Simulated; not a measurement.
Results of a calculation; reference values are marked as such.
Q: These are the eigenvalues of the occupied orbitals of an atom or ion with whole-number occupations (eV). Code: a radial shooting solver on a logarithmic mesh with Libxc functionals. Model: Dirac Kohn-Sham, PBE, spin-unpolarised, spherical densities, finite nucleus; Fermi nuclear charge, rms radius of each element as measured or else 0.836 A^(1/3) + 0.57 fm.

1s1/2: -169263.8
2s1/2: -33649.77
2p1/2: -32709.64
2p3/2: -24319.17
3s1/2: -8903.397
3p1/2: -8451.268
3p3/2: -6444.140
3d3/2: -5735.124
3d5/2: -5372.822
4s1/2: -2481.484
4p1/2: -2264.179
4p3/2: -1703.140
4d3/2: -1363.257
4d5/2: -1268.386
4f5/2: -821.1143
4f7/2: -793.7682
5s1/2: -620.3420
5p1/2: -526.1330
5p3/2: -371.9842
5d3/2: -234.4990
5d5/2: -212.1647
6s1/2: -113.4599
6p1/2: -82.3722
5f5/2: -54.7253
6p3/2: -54.7195
5f7/2: -50.6400
6d3/2: -21.5364
6d5/2: -19.6275

Which element is it, and in what charge state? The configuration may be excited. Open shells, if any, are shared by 2j + 1.

A: Z = 107, bohrium, charge +2: Bh2+ in [Rn] 5f14 6d5. The list shows which subshells hold electrons but not how many an open one holds; the 1s level, -6220.3 hartree, gives Z - s = 111.5 by -(Z - s)^2/2, which with screening and relativity narrows Z to a few neighbours, and the depths of the outer levels then fix element, charge and occupations together.

The calculation behind this needed 0.22 s (wall time) on one thread (processor not recorded).
